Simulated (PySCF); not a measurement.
Structure elucidation problem

An unknown has the formula C$_{8}$H$_{11}$P. Its calculated NMR data are:

¹H NMR (300 MHz, computed): δ 2.75 (m, 2H), 2.21 (q, 2H), 2.04 (s, 3H), 1.69 (t, 1H), 1.19 (t, 3H).

¹³C{¹H} NMR (computed): δ 266.3 (C), 131.4 (C), 86.5 (C), 78.6 (CH), 34.9 (CH2), 23.3 (CH2), 21.2 (CH3), 15.8 (CH3).

- geometry from GFN2-xTB
- GIAO PBE0/pcSseg-1 shieldings
- program: PySCF 2.14.0 with density-fitted response routines
- rapidly exchanging positions averaged, one conformer, gas phase, no relativistic terms

δ = σ(ref) − σ, references computed at the same level: ¹H (σref 31.72), ¹³C (σref 186.93) against TMS.

Which of these isomers gave the spectra?
A. CP(C)c1ccccc1
B. C#CCP=C=C(C)CC
C. C1=CP(C2CC2)C=CC1

Results:

B. 

- 8 carbon signals for 8 carbons: no two carbons are equivalent.
- Carbon types of the structure: 3 × C, 1 × CH, 2 × CH2, 2 × CH3, which accounts for all hydrogens.
- δC 266.3: cumulene carbon.
- δC 131.4: fully substituted alkene carbon; the olefinic region.
- δC 86.5: alkyne carbon; sp carbons lie upfield of alkene carbons because the cylindrical π system leaves one tensor component strongly shielded.
- δC 78.6: terminal alkyne carbon; the triple bond shields along its axis, which puts it between sp3 and sp2 carbons.
- δC 21.2: allylic methyl carbon; a saturated carbon with 1 carbon neighbour and no heteroatom attached.

The others: C1=CP(C2CC2)C=CC1 would give 5 carbon signals, not 8; CP(C)c1ccccc1 would give 5 carbon signals, not 8.

Splittings by ³¹P in the carbon and heteronuclear signals aren't shown, as no couplings were computed. Shifts are as computed. Against solution values, carbons near 30 ppm lie about +3 ppm off and those near 130 ppm about +5 ppm. Of 1211 compounds with measured shifts, 218 miss one by over three times the rms of a fit or turn the order of signals round; such compounds aren't used in these exercises. Multiplicities follow the n + 1 count of equivalent neighbours, as no J values were calculated; m marks all less simple cases, F and P coupling included.

Time and hardware: 3 timed runs behind this (PBE0/pcSseg-1 NMR shielding; inputs of 20 atoms) needed 29 s to 1.8 min of wall time each, on one thread of Arm Neoverse V2 or Intel Xeon 6975P-C (where recorded). Some hosts were shared, so the times are rough.
